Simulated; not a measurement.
Frontier orbitals of C₂H₂BrNO, SMILES `BrC1=NCO1`.

```csv
atom,x (Å),y (Å),z (Å)
Br1,-2.4132,0.6155,-1.1858
C2,-0.8315,0.2205,-0.3147
N3,-0.5007,0.2324,0.9169
C4,0.7936,-0.2024,0.3898
O5,0.2729,-0.1703,-0.9845
H6,1.0794,-1.2167,0.6674
H7,1.5994,0.5211,0.5109
```

Charge 0, multiplicity 1. Correlated methods include outer-core shells of Br, which these sets cover unevenly. Scalar relativity is left out up to krypton. All single points use the PBE0-D4/def2-TZVP geometry. Basis def2-TZVPP, the Gaussian-basis code of the program.

Orbital energies of one run (eV). Highest occupied ones, from the top: -6.85, -7.22, -7.77, -7.82, -9.60, -9.64, -11.96, -13.04, -13.13, -13.50, -17.47, -20.95, -22.70, -28.99. Empty: -1.21, -1.07, 0.29, 0.79, 1.83, 2.12.

Which functional gave them?
A. r2SCAN0
B. PBE
C. HSE06 (plane-wave form)
D. BHLYP

B. HOMO energies: PBE -6.85, r2SCAN0 -8.36, HSE06 -7.77, BHLYP -9.33 eV.

Wall-clock times of runs on this molecule (7 atoms): PBE0-D4/def2-TZVPP single point, 2.5 s; PBE0-D4/def2-TZVP relaxation, 22 s; PBE0-D4/def2-TZVP vibrational analysis, 1.8 min. They ran on 4 threads of Intel Xeon Platinum 8375C. The hosts were shared, and the program was a development build.
